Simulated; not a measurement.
The numbers below are computed, except where a source is named.
The dysprosium ion Dy21+, configuration [Kr] 4d9. Level of theory: scalar-relativistic Kohn-Sham, BP86, spin-polarised, spherical densities, finite nucleus; open shells are filled with parallel spins first (spin-orbit coupling, left out, can overturn this in heavy ions); Fermi nuclear charge, rms radius 5.2218 fm (a radial shooting solver on a logarithmic mesh with Libxc functionals).

Normalised radial functions P(r) = r R(r), r in bohr:

r	3d down
0.002935	0.0004
0.003761	0.0008
0.004819	0.0016
0.006127	0.0030
0.007851	0.0059
0.01006	0.0115
0.01289	0.0222
0.01652	0.0422
0.021	0.0773
0.02691	0.1412
0.03449	0.2500
0.0442	0.4258
0.05618	0.6802
0.072	1.0393
0.09226	1.4723
0.1182	1.9008
0.1503	2.1858
0.1926	2.2049
0.2468	1.8797
0.3163	1.3041
0.4021	0.7211
0.5152	0.2885
0.6603	0.0786
0.8461	0.0133
1.076	0.0013
1.378	0.0001
1.766	0.0000

3d down: eigenvalue -1874.4 eV, 0 radial nodes, <r> = 0.211 bohr, 90 % of the charge inside 0.329 bohr.

Timing: the run behind this took 0.16 s of wall time on one thread of Arm Neoverse V2. The host was shared, so the time is rough.
